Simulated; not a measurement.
Species: Ho4+. Configuration: [Xe] 4f9. Method: scalar-relativistic Kohn-Sham, exchange-only PBE, spin-unpolarised, spherical densities, finite nucleus; Fermi nuclear charge, rms radius 5.2022 fm; computed with a radial shooting solver on a logarithmic mesh with Libxc functionals.

Local quantities along the radius. ELF = 1/(1 + alpha^2) is the electron localisation function; alpha = (tau - tau_W)/tau_unif compares the Pauli kinetic energy density with that of the uniform gas; r v_xc is r times the local exchange-correlation potential (hartree bohr); 4 pi r^2 rho is in e/bohr. tau is taken from the large components.

r (bohr)	ELF	alpha	r v_xc	4 pi r^2 rho
0.001354	0.999	0.02483	-0.1394	8.085
0.001821	0.999	0.02676	-0.1625	12.73
0.002448	0.999	0.03006	-0.1931	19.60
0.003291	0.999	0.03557	-0.2318	29.31
0.004424	0.998	0.04494	-0.2785	42.16
0.005996	0.996	0.06230	-0.3335	58.02
0.008062	0.991	0.09527	-0.3908	73.82
0.01084	0.973	0.1657	-0.4460	85.98
0.01457	0.901	0.3310	-0.4914	90.09
0.01959	0.660	0.7169	-0.5217	85.48
0.02634	0.369	1.307	-0.5424	79.79
0.03541	0.370	1.305	-0.6052	86.20
0.04761	0.620	0.7831	-0.7506	107.0
0.06402	0.743	0.5874	-0.8685	120.3
0.08607	0.565	0.8772	-0.8961	106.2
0.1157	0.340	1.393	-0.9007	90.86
0.1556	0.583	0.8461	-1.091	103.3
0.2108	0.732	0.6055	-1.201	98.58
0.2835	0.352	1.356	-1.058	58.75
0.3811	0.368	1.311	-1.109	49.71
0.5124	0.716	0.6293	-1.345	56.32
0.6889	0.555	0.8948	-1.242	36.17
0.9262	0.321	1.453	-1.060	18.13
1.245	0.553	0.8998	-1.044	11.47
1.674	0.640	0.7502	-0.8673	5.378
2.251	0.322	1.450	-0.5980	1.234
3.026	0.027	5.975	-0.4596	0.1144
4.069	0.000	60.67	-0.1769	0.003143

On this mesh the ELF has minima near r = 0.030, 0.12, 0.33, 0.93 bohr, which separate the shells, and maxima near 0.064 (0.74), 0.21 (0.73), 0.51 (0.72), 1.4 (0.65).

Time and hardware: the calculation behind this took 0.13 s of wall time on one thread (processor not recorded).
